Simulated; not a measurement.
Energy difference R1 + R2 → P1, each structure at its B3LYP-D3(BJ)/def2-TZVP stationary point, reached from a drawn start (curvature not checked).
R1, F4H2OSi (SMILES F[Si](F)(F)F.O) (charge 0, multiplicity 1, Z-matrix in Å and degrees):
```
Si
F 1 1.5652
F 1 1.5718 2 112.44
F 1 1.5718 2 112.37 3 127.42
F 1 1.5763 2 106.94 4 116.29
O 3 2.7977 1 74.79 2 64.95
H 6 0.9634 3 121.47 1 76.33
H 6 0.9634 7 105.85 4 -118.66
```
P1, F4H4O2Si (SMILES F[Si](F)(F)F.O.O) (charge 0, multiplicity 1):
```xyz
11

Si     0.0573     0.0276     0.8336
F      0.9457     0.9987     1.7049
F      0.9987    -0.8722    -0.0396
F     -0.9989     0.8739     0.0420
F     -0.6991    -0.8826     1.8780
O     -1.7070    -1.7828    -0.6633
H     -2.1577    -2.2515     0.0475
H     -2.3516    -1.1561    -1.0098
O      1.5922     1.7313    -1.0013
H      2.1421     2.2339    -0.3905
H      2.1785     1.0798    -1.4015
```
R2, H2O (SMILES O) (charge 0, multiplicity 1):
```xyz
3

O      0.0000     0.0000     0.3896
H      0.0000     0.7650    -0.1949
H      0.0000    -0.7650    -0.1949
```

P less R. No zero-point or thermal terms. One arrangement of each flexible species, with no search for the lowest. No counterpoise correction.

Correlated levels freeze the cores.

Programs: an electronic-structure code (Gaussian orbitals). No computed number here is a measurement.

Total energies in hartree:

| structure | PBE/def2-TZVPPD | PBE0/def2-TZVPPD | CCSD(T)/aug-cc-pV(D+d)Z |
|---|---|---|---|
| R1 | -765.199822 | -765.226904 | -764.234315 |
| P1 | -841.586605 | -841.613622 | -840.514684 |
| R2 | -76.383563 | -76.383289 | -76.273845 |

Q: Work out the reaction energy at each level in meV (1 hartree = 27211.38625 meV), and say how far PBE/def2-TZVPPD lies from CCSD(T)/aug-cc-pV(D+d)Z.

A: 
- PBE/def2-TZVPPD: (-841.586605) − (-765.199822) − (-76.383563) = -0.003220 hartree = -87.6 meV
- PBE0/def2-TZVPPD: (-841.613622) − (-765.226904) − (-76.383289) = -0.003429 hartree = -93.3 meV
- CCSD(T)/aug-cc-pV(D+d)Z: (-840.514684) − (-764.234315) − (-76.273845) = -0.006524 hartree = -177.5 meV
PBE/def2-TZVPPD less CCSD(T)/aug-cc-pV(D+d)Z: 89.9 meV. CCSD(T)/aug-cc-pV(D+d)Z is the level counted from, the highest shown, and no exact or measured value.

The program is a code for electronic structure.
